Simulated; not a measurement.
Results of a calculation; reference values are marked as such.
The plutonium ion Pu47+, configuration [Kr] 4d10 4f1 (the NIST ground configuration). Level of theory: non-relativistic Kohn-Sham, LDA (Slater exchange, Perdew-Wang correlation), spin-unpolarised, spherical densities, point nucleus; relativity is left out, which matters for an element this heavy (a radial shooting solver on a logarithmic mesh with Libxc functionals).

Normalised radial functions P(r) = r R(r), r in bohr:

r              3p      4f
0.001151   0.0104  0.0000
0.001308   0.0133  0.0000
0.001499   0.0173  0.0000
0.001703   0.0222  0.0000
0.001936   0.0284  0.0000
0.0022     0.0362  0.0000
0.002501   0.0461  0.0000
0.002842   0.0585  0.0000
0.00323    0.0742  0.0000
0.003672   0.0939  0.0000
0.004173   0.1185  0.0000
0.004743   0.1489  0.0000
0.00539    0.1865  0.0000
0.006127   0.2326  0.0001
0.006963   0.2886  0.0001
0.007914   0.3561  0.0002
0.008995   0.4366  0.0003
0.01022    0.5313  0.0005
0.01171    0.6484  0.0008
0.01331    0.7741  0.0013
0.01513    0.9136  0.0021
0.0172     1.0638  0.0033
0.01954    1.2194  0.0052
0.02221    1.3719  0.0082
0.02525    1.5093  0.0129
0.02869    1.6162  0.0199
0.03261    1.6731  0.0305
0.03706    1.6585  0.0463
0.04212    1.5500  0.0695
0.04788    1.3281  0.1029
0.05441    0.9805  0.1500
0.06185    0.5071  0.2154
0.07029   -0.0753  0.3036
0.07989   -0.7292  0.4195
0.09153   -1.4380  0.5773
0.104     -2.0421  0.7603
0.1182    -2.5080  0.9745
0.1344    -2.7726  1.2119
0.1527    -2.8013  1.4579
0.1736    -2.5998  1.6903
0.1973    -2.2157  1.8810
0.2242    -1.7280  2.0003
0.2548    -1.2258  2.0226
0.2896    -0.7845  1.9336
0.3292    -0.4485  1.7365
0.3741    -0.2264  1.4543
0.4252    -0.0994  1.1260
0.4833    -0.0374  0.7974
0.5493    -0.0118  0.5100
0.6243    -0.0030  0.2904
0.7153    -0.0006  0.1380
0.8129    -0.0001  0.0585
0.9239    0.0000  0.0209
1.05      0.0000  0.0061
1.193     0.0000  0.0014
1.356     0.0000  0.0003
1.542     0.0000  0.0000
1.752     0.0000  0.0000

3p: eigenvalue -6468.4 eV, 1 radial node at r = 0.0692 bohr, <r> = 0.157 bohr, 90 % of the charge inside 0.233 bohr. 4f: eigenvalue -2377.7 eV, 0 radial nodes, <r> = 0.285 bohr, 90 % of the charge inside 0.424 bohr.

Run time: the calculation behind this took 0.09 s of wall time on one thread (processor not recorded).
